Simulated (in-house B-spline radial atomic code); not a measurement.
RPA and G0W0 on PBE: Ds⁵⁺

Configuration [Rn] 5f14 6d5, highest spin, mean-field start PBE. Computed with a B-spline radial code for spherical atoms: all electrons, scalar-relativistic (spin-free one-electron X2C), finite nucleus, each spin shell either full or empty, empty states to l = 9 with an (l + 1/2)⁻⁴ tail; G0W0 by contour deformation at full frequency.

Without the two-electron picture change, the correlation of inner shells comes somewhat too large for so heavy an element.

Command:
```bash
python run_gw.py task.json out
```
Settings (radii: box in bohr, nucleus in fm):
```
Z                        110
electrons                105
configuration            [Rn] 5f14 6d5
hamiltonian              x2c
method                   pbe,pbe
lmax                     9
rms_radius               6.05221
spin_polarised           True
box_radius               10.43
intervals                66
```

Time taken, with all properties: 7.7 s on 1 thread of AMD EPYC 9R45 96-Core Processor (Zen 5) (shared host).

Energies (hartree):

```tsv
term	value
mean-field total	-44772.44345
Hartree-Fock functional on these orbitals	-44756.69007
direct second order	-11.648
second-order exchange	2.8118
SOSEX correction	2.6733
```

(1) What is the RPA correlation energy, and what remains with SOSEX?

Quasi-particle levels (eV):

```
  level  occupied  mean field  Σx - vxc    Σc  QP weight     G0W0
  6d up       yes      -62.65     -6.70     ?          ?        ?
5f down       yes     -116.26    -14.65  3.21      0.913  -127.70
```

G0W0 = mean field + (Σx - vxc) + Σc, with Σc (partial-wave tail included) taken at the quasi-particle energy. Only the outer levels were computed. Levels of low weight are left out.

(2) Where does G0W0 put 6d up?

Answers

(1) RPA gives -10.327 hartree (-2.68 eV per electron); RPA + SOSEX gives -7.6536, and the second-order doubles -8.8358 hartree (no singles). RPA lacks exchange-type terms and so overcorrelates at short range.

(2) At -70.39 eV, with Σc = -1.03 eV and a quasi-particle weight of 0.815. The tabulated removal energy is 65 ± 2 eV (NIST, tabulated theory); the calculation leaves out spin-orbit coupling, Breit and QED terms, and what these don't explain is the method's own error.
